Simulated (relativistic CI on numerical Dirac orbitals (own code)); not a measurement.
## Hyperfine structure of Ac⁴⁷⁺, mass number 227

Calculated at this level of theory: Dirac-Coulomb-Breit CI, separate exchange-only KLI orbitals for each configuration, model QED, unscaled Slater integrals (own radial code, finite nucleus).

Configuration list (outside the closed core [Ar] 3d10): 4s2 4p6 4d6, 4s2 4p6 4d5 4f, 4s2 4p5 4d7, 4s2 4p4 4d8, 4s 4p6 4d7, 4s 4p6 4d6 4f, 4p6 4d8, 4s 4p5 4d8, 4s2 4p6 4d5 5s, 4s2 4p6 4d5 5d, 4s2 4p4 4d7 5s, 4s2 4p6 4d4 5s2, 4s 4p6 4d6 5s, 4s2 4p6 4d5 6s, 4p6 4d7 5s, 4s 4p6 4d5 5s2. Levels of other configurations are missing.

Nuclear spin I = 3/2, μ = 1.1 μN, Q = 1.74 b (tables of Stone and Pyykkö). The electronic factors are computed for point nuclear moments, without core polarisation or the Bohr-Weisskopf and QED corrections.

```tsv
Level	E (eV)	A (MHz)	B (MHz)
4s2 4p6 4d6 5D_3	43.4774	10080	-146
4s2 4p6 4d6 3G_5	49.0374	20120	36100
4s2 4p6 4d6 3H_6	49.5248	22510	-70700
4s2 4p6 4d6 3P_1	59.7386	9926	50300
```

Levels with J = 0, under 50 % of one LS term, or S terms without an open s electron are left out. Small factors come from cancelling terms and can be off by tens of per cent or more.

At this charge energies of transitions that change n are usually good to better than 1 %, and those within a shell (Δn = 0) to a few per cent.

(1) Give the hyperfine levels of 4s2 4p6 4d6 5D_3 relative to its centre of gravity.

## Answers

(1) With K = F(F + 1) − I(I + 1) − J(J + 1), E = AK/2 + B[¾K(K + 1) − I(I + 1)J(J + 1)]/[2I(2I − 1)J(2J − 1)]: F = 3/2: -60600, F = 5/2: -35270, F = 7/2: 72.91, F = 9/2: 45340 MHz.

LS names give the leading component of a level, which can be under half, so a name can repeat, a term be missing and a line seem to break the LS rules.

The calculation behind this took 1.9 s of wall time on one thread (processor not recorded).
